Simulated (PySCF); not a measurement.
## Radial density of Pu⁷⁹⁺ (plutonium, charge +79)

UHF, [Ne] 3s2 3p3, high-spin 4S determinant. Computed with PySCF 2.14 in an even-tempered Gaussian basis (16 s from 29 bohr⁻², ratio 2.5; 13 p from 37 bohr⁻², ratio 2.5; 4 d from 140 bohr⁻², ratio 2.7; 4 f from 210 bohr⁻², ratio 2.7), with scalar relativity by spin-free X2C-1e.

| r (bohr) | 4πr²ρ (e/bohr) | 4πr²(ρα − ρβ) |
| --- | --- | --- |
| 0.0158 | 112.5 | 6.0989 |
| 0.0266 | 136.5 | 11.0488 |
| 0.0447 | 157.0 | 5.1455 |
| 0.0752 | 67.37 | 3.8370 |
| 0.126 | 50.78 | 27.3550 |
| 0.213 | 10.12 | 6.3398 |
| 0.358 | 0.09105 | 0.0575 |

Densities and radii are taken from the X2C orbitals without a picture-change correction, which distorts them close to the nucleus.

Spin-orbit coupling, which splits the p, d and f shells strongly at this Z, is absent. Spin-orbit coupling is strong in this species (close to jj coupling), so the high-spin LS determinant is a model state, not a physical level.
